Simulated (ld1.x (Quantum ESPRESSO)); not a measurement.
## Sr (Z = 38): TM pseudisation with BLYP, fully relativistic reference atom.

strontium, norm-conserving Troullier–Martins (Kleinman–Bylander form), made with ld1.x (Quantum ESPRESSO) 7.5 (BLYP, fully relativistic). Core [Ar] 3d10 4s2, reference 4p6 4d0 5s2 5p0. Waves: 5s (bound): rc 3.65 bohr; 4p (bound): rc 1.45 bohr; 4d (bound, empty): rc 3.45 bohr. Local part: the d channel. Core correction: Bessel-smoothed model core, default radius (core density twice the valence density).

Open shells are filled in proportion to 2j + 1 (rel_dist='average').

**Question.** Estimate the cutoffs (Ry, on a coarse ladder) from which the occupation-weighted sum of valence levels, in a spherical-Bessel basis at the reference potential, stays within 10 and 1 mRy of its value at 400 Ry.

**Answer.** 45 Ry and 90 Ry.

**Question.** Does the potential have ghost states?

**Answer.** Ghost state, extra bound levels that the all-electron valence spectrum of the same l lacks: s at -18.0 eV. A true bound ghost makes a file unfit for plane-wave use.

**Question.** Which valence shell sets the plane-wave cutoff?

**Answer.** 4p: its level needs 50 Ry to come within 1 mRy, against 8 Ry for 5s.

**Question.** Tests: 4p6 4d0 5s1 5p0; 4p6 4d0 5s0 5p0; 4p6 4d0 5s1.5 5p0; 4p6 4d1 5s0 5p0; 4p6 4d1 5s1 5p0; 4p6 4d0 5s1 5p1; 4p6 4d0 5s0 5p2. Which has the largest error in its energy relative to the reference configuration, and how large is it?

**Answer.** 4p6 4d1 5s0 5p0, with -19 meV (all-electron minus pseudo) on +7.69 eV.

The run behind this took 3.4 s on one thread (processor not recorded).
